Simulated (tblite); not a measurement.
Level: GFN2-xTB in tblite, geometry and Hessian alike; calculated harmonic values, unscaled, isolated species. Against measured fundamentals such values can be off by several per cent, at times by over 20. One conformer each. Open shells enter through the occupations alone, without spin polarisation, and single modes of such species can be off by tens of per cent. Thermal functions are those of the rigid rotor and harmonic oscillator, without mixing of conformers.

Problem. Order these by their ideal-gas entropy at 298.15 K and 1 bar, highest first (cal/(mol K)).
A. `C[C]([O-])c1ccccn1` [radical]
B. `ClC(Cl)(Cl)Cl`
C. `[H]/[C]=C/N(C=C)N=C` [radical]
D. `C[CH][C@@H](F)Cl` [radical]
E. `C#C[C](C)/C=C(\F)C=C` [radical]
F. `CC(C/P=C\C)C`

Solution. E (100.1), F (98.3), A (91.8), C (84.6), D (82.4), B (75.7).

```
              SMILES  atoms  mass (u)  symmetry number  modes under 300 cm⁻¹  ZPE (kcal/mol)  S translation (cal/(mol K))  S rotation  S vibration  S spin      S    Cp
C#C[C](C)/C=C(\F)C=C     17    123.06                1                     8            79.6                         40.4        29.3         29.0     1.4  100.1  38.9
        C/C=P\CC(C)C     20    116.08                1                     8           109.3                         40.2        28.8         29.4     0.0   98.3  36.7
  C[C]([O-])c1ccccn1     16    121.05                1                     4            74.6                         40.3        28.6         21.5     1.4   91.8  32.8
 [H]/[C]=C/N(C=C)N=C     14     95.06                1                     5            65.0                         39.6        27.2         16.4     1.4   84.6  30.1
    C[CH][C@@H](F)Cl     10     95.01                1                     4            44.1                         39.6        26.8         14.6     1.4   82.4  23.2
       ClC(Cl)(Cl)Cl      5    151.88               12                     5             5.1                         41.0        23.6         11.2     0.0   75.7  21.0
```

Entropies and Cp are for 298.15 K and 1 bar.

Timing: 5 of the runs behind this (GFN2-xTB harmonic vibrations; inputs of 10 to 20 atoms) took 0.19 to 0.91 s of wall time each (median 0.4 s), on one thread of various Arm Neoverse and Intel Xeon processors. The hosts were shared with other jobs.
